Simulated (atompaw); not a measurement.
How hard is this Ni PAW (atompaw) potential?

atompaw 4.2.0.5 input, output lines left out:

```
Ni 28
GGA-PBESOL scalarrelativistic loggrid 1500 logderivrange -7 5 301
4 4 3 0 0 0
4 1 0
3 2 8
0 0 0
c
c
c
v
c
v
v
v
2
2.55 2.30 2.10 1.30
y
-0.1
n
n
y
0.1
n
custom rrkj gramschmidtortho sinc
bessel
2.55
2.55
0.85
1.25
0.70
0.70
```

The pseudo-atom Hamiltonian at the reference potential is diagonalised in spherical Bessel functions j_l(qr) that vanish at 20 bohr, with q² up to the cutoff. All-electron valence levels (Ry): 4s -0.4162, 3p -5.2371, 4p -0.0876, 3d -0.6542.

Problem. How do the lowest levels (Ry) of each channel move with the cutoff, and are there ghosts?

Solution.

| cutoff (Ry) | s #1 | p #1 | p #2 | d #1 | f #1 | Σ f·Δε (mRy) |
| --- | --- | --- | --- | --- | --- | --- |
| 8 | -0.4162 | -2.4655 | -0.0107 | 0.0635 | 0.1132 | 22372.4 |
| 18 | -0.4162 | -4.1226 | -0.0329 | 0.0632 | 0.1132 | 12426.4 |
| 35 | -0.4162 | -4.7133 | -0.0490 | 0.0628 | 0.1132 | 8879.3 |
| 55 | -0.4162 | -5.0389 | -0.0743 | 0.0616 | 0.1132 | 6916.0 |
| 90 | -0.4162 | -5.2279 | -0.0874 | -0.1244 | 0.1132 | 4294.7 |
| 140 | -0.4162 | -5.2365 | -0.0876 | -0.5709 | 0.1132 | 670.3 |
| 230 | -0.4162 | -5.2372 | -0.0876 | -0.6530 | 0.1132 | 9.9 |
| 400 | -0.4162 | -5.2372 | -0.0876 | -0.6542 | 0.1132 | 0.0 |

Result: no extra level below or beside the all-electron valence levels (s, p, d, f tested); 10 mRy is reached at 230 Ry and 1 mRy at over 300 Ry.

Run time: the atompaw run behind this needed 11 s on one thread (processor not recorded).
